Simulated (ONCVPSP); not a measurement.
# PBE ONCV dataset for Md, fully relativistic all-electron reference.

| Property | Result |
| --- | --- |
| Element | mendelevium (Md) |
| Generator | ONCVPSP 4.0.1 |
| Type | optimised norm-conserving Vanderbilt (ONCV) |
| Functional | PBE |
| Relativity | fully relativistic |
| Frozen core | [Xe] 4f14 5d10 5f12 |
| Valence charge | 11 |
| Reference configuration | 6s2 6p6 6d1 7s1.5 7p0.5 |
| Partial waves | 6s+7s: rc 2.30 bohr, ncon 4, nbas 7, qcut 4.7 1/bohr, 2 projectors; 6p+7p: rc 2.30 bohr, ncon 4, nbas 7, qcut 6.8 1/bohr, 2 projectors; 6d: rc 3.75 bohr, ncon 4, nbas 8, qcut 3.7 1/bohr, 1 projector |
| Local potential | polynomial inside 1.85 bohr (lpopt 3, dvloc0 0 Ha) |
| Core correction | Teter function, fcfact 1.75, rcfact 1.2 |

Open shells are filled in proportion to 2j + 1.

All-electron outer shells of the reference configuration (PBE, scalar-relativistic, ld1.x):

```json
{"shell": "5d", "level (eV)": "-148.37", "outermost node (bohr)": "0.37", "outermost maximum (bohr)": "0.67"}
{"shell": "6s", "level (eV)": "-67.40", "outermost node (bohr)": "0.65", "outermost maximum (bohr)": "1.12"}
{"shell": "6p", "level (eV)": "-29.63", "outermost node (bohr)": "0.75", "outermost maximum (bohr)": "1.36"}
{"shell": "5f", "level (eV)": "-11.31", "outermost node (bohr)": "0.36", "outermost maximum (bohr)": "0.80"}
{"shell": "7s", "level (eV)": "-5.54", "outermost node (bohr)": "1.45", "outermost maximum (bohr)": "2.96"}
{"shell": "6d", "level (eV)": "-2.16", "outermost node (bohr)": "0.89", "outermost maximum (bohr)": "2.11"}
{"shell": "7p", "level (eV)": "-1.49", "outermost node (bohr)": "1.91", "outermost maximum (bohr)": "4.53"}
```

Estimate the cutoffs (Ha) at which the residual kinetic energy of the hardest occupied pseudo-wave falls to 1 and 0.1 mHa per electron.

13 Ha and 16 Ha.

Does the potential have ghost states?

No bound ghost flagged; GHOST(+) flagged for s at 168.2 eV.

Which valence shell sets the plane-wave cutoff?

6p: 13 Ha for 1 mHa per electron, against 8 Ha for 7s.

Tests: 6s2 6p6 6d1 7s2 7p0; 6s2 6p6 6d1 7s1 7p0; 6s2 6p6 6d1 7s0 7p0; 6s2 6p6 6d0 7s2 7p0. Which has the largest error in its energy relative to the reference configuration, and how large is it?

6s2 6p6 6d1 7s0 7p0, with +29 meV (all-electron minus pseudo) on +19.61 eV.

Time and hardware: the ONCVPSP run behind this took 9.6 s of wall time on one thread (processor not recorded).
